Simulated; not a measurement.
The numbers below are computed, except where a source is named.
Correlation energies from several functionals, in hartree. Species: Fr4+ [Hg] 6p3; Be3+ 1s1. Code: a radial shooting solver on a logarithmic mesh with Libxc functionals. Model: non-relativistic Kohn-Sham, r2SCAN, spin-polarised, spherical densities, point nucleus; meta-GGA in the generalised Kohn-Sham scheme. Every spin shell is full or empty, so the densities are truly spherical. Functionals are evaluated on that one density, not self-consistently.

functional,Fr4+,Be3+
PW92,-8.8834,-0.037748
VWN5,-8.9194,-0.037680
Chachiyo,-8.7897,-0.037349
P86,-5.8736,0.0047164
PW91,-5.6118,-0.0080825
AM05,-8.3875,-0.032962
revTPSS,-5.2617,0
SCAN,-5.2486,0

Of two timed runs behind this, the shorter took 0.09 s of wall time and the longer 0.4 s, on one thread (processor not recorded).
